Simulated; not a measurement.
Species: CH3F3GeO (charge 0, singlet). 
Structure (B3LYP-D3(BJ)/def2-TZVP minimum search):
```xyz
9

C     -2.4285    -0.3701    -0.0785
O     -1.1409    -0.7057    -0.6232
Ge     0.3024     0.0298    -0.0081
F      0.2950     1.7382    -0.1730
F      0.5439    -0.2845     1.6618
F      1.6404    -0.5861    -0.8688
H     -3.1567    -0.9606    -0.6307
H     -2.6492     0.6903    -0.2136
H     -2.4872    -0.6265     0.9808
```

Property: vertical triplet-singlet gap (E(triplet) - E(singlet); each state is the SCF solution reached for its spin), in eV. Correlated levels leave the core frozen unless marked. Open shells are spin-unrestricted. No spin-orbit coupling. Frozen are the shells of the preceding noble gas and the d and f shells that filled before the atom's block. No relativistic terms. Basis-set limits of correlation are two-point, X^-3; Hartree-Fock from the larger set. [CCSD(T)-MP2]/basis is that difference in the basis named.

| level | program | vertical triplet-singlet gap (eV) |
|---|---|---|
| HF/aug-cc-pVDZ | unnamed code | 6.46 |
| wB97M-V/def2-TZVPD | unnamed code | 6.52 |
| RI-MP2/CBS(aug-cc-pVTZ,aug-cc-pVQZ) | unnamed code | 7.38 |
| SCS-MP2/aug-cc-pVDZ | unnamed code | 7.30 |
| CCSD/aug-cc-pVTZ | unnamed code | 6.98 |
| CCSD(T)/aug-cc-pVDZ | unnamed code | 6.84 |
| RI-MP2/CBS(aug-cc-pVTZ,aug-cc-pVQZ)+[CCSD(T)-MP2]/aug-cc-pVTZ | unnamed code | 6.98 |
